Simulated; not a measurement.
Reaction (formal exchange of groups at a B–C bond): `NB([SiH3])C[SiH3]` + `BC` → `BCB(N)[SiH3]` + `C[SiH3]`

Isolated molecules relaxed with PBE0-D4/def2-TZVP; ΔE leaves out vibrations. CCSD(T)/CBS is the MP2 limit (def2-TZVPP, def2-QZVPP) plus CCSD(T) − MP2 in def2-TZVPP, frozen cores. This one scheme is used for every species. DFT in def2-TZVPP. B3LYP here is the variant with VWN-RPA as its local correlation; programs differ in this. Each species was taken in one conformer, which may not be the lowest.

`NB([SiH3])C[SiH3]`:

Z-matrix (Å, degrees):
```
Si
B 1 2.027
H 1 1.491 2 112.1
H 1 1.493 2 110.8 3 119.1
H 1 1.494 2 112.1 3 -121.0
C 2 1.569 1 121.6 3 -54.3
N 2 1.394 1 118.2 3 124.1
Si 6 1.879 2 110.6 1 88.8
H 6 1.097 2 112.4 1 -152.0
H 6 1.094 2 112.3 1 -30.3
H 7 1.006 2 123.5 1 -0.8
H 7 1.009 2 123.2 1 179.8
H 8 1.487 6 111.0 2 -55.3
H 8 1.489 6 111.0 2 -175.8
H 8 1.489 6 110.0 2 64.5
```

`BC`:

Z-matrix (Å, degrees):
```
C
B 1 1.548
H 1 1.091 2 115.2
H 1 1.105 2 103.3 3 -114.8
H 1 1.091 2 115.2 3 130.4
H 2 1.199 1 120.9 3 -157.0
H 2 1.199 1 120.9 3 26.7
```

`BCB(N)[SiH3]`:

Z-matrix (Å, degrees):
```
C
B 1 1.600
B 1 1.539 2 99.6
H 1 1.091 2 109.4 3 120.3
H 1 1.094 2 108.3 3 -118.9
Si 2 2.022 1 121.4 3 -108.2
N 2 1.393 1 119.2 3 69.9
H 3 1.199 1 121.2 2 84.5
H 3 1.200 1 120.5 2 -90.3
H 6 1.491 2 110.9 1 55.8
H 6 1.492 2 110.8 1 -62.9
H 6 1.494 2 112.6 1 176.7
H 7 1.006 2 123.3 1 179.5
H 7 1.009 2 123.2 1 0.5
```

`C[SiH3]`:

Z-matrix (Å, degrees):
```
C
Si 1 1.871
H 1 1.092 2 110.8
H 1 1.092 2 110.8 3 -120.0
H 1 1.092 2 110.8 3 120.0
H 2 1.488 1 110.7 3 -179.9
H 2 1.488 1 110.7 3 -59.9
H 2 1.488 1 110.7 3 60.1
```

```
          level  ΔE (kJ/mol)  difference from CCSD(T)/CBS
         PBE-D4         -6.7                         -2.0
        ωB97X-V         -4.0                          0.7
        ωB97M-V         -4.6                          0.1
            PBE         -8.3                         -3.6
         r2SCAN         -7.2                         -2.5
          B3LYP         -5.8                         -1.1
  HF/def2-TZVPP         -0.2                          4.5
 MP2/def2-TZVPP         -5.3                         -0.6
CCSD/def2-TZVPP         -4.3                          0.4
  MP2/CBS(def2)         -4.6                          0.1
    CCSD(T)/CBS         -4.7                            0
```

Largest T1 diagnostic among the species: 0.013.

In def2-TZVPP, CCSD(T) changes the Hartree–Fock value by −5.1 kJ/mol (the triples alone add −1.1 kJ/mol) and MP2 changes it by −5.1 kJ/mol.

CCSD(T)/CBS has its own doubt, a few kJ/mol and more with outer-core shells, so smaller differences from it don't rank the levels.

Wall-clock times of runs on species here (7 to 15 atoms): PBE0-D4/def2-TZVPP single point (4 runs), 0.7 to 2.4 s each on 2 to 4 threads; B97M-V/def2-TZVPP single point (3 runs), 2.5 to 6 s each on 2 to 4 threads; wB97M-V/def2-TZVPP single point (4 runs), 2.7 to 8 s each on 2 to 4 threads; CCSD(T)/def2-QZVPP single point, 6.5 s on one NVIDIA H100 GPU, with 2 threads; PBE0-D4/def2-TZVP relaxation (4 runs), 2.9 to 70 s each on 2 to 4 threads; CCSD(T)/def2-TZVPP single point (4 runs), 3.9 s to 4 min each on 2 to 4 threads. They ran on various AMD EPYC, Arm Neoverse and Intel Xeon processors (where recorded). Some hosts and some GPUs were shared, and the program was a development build.
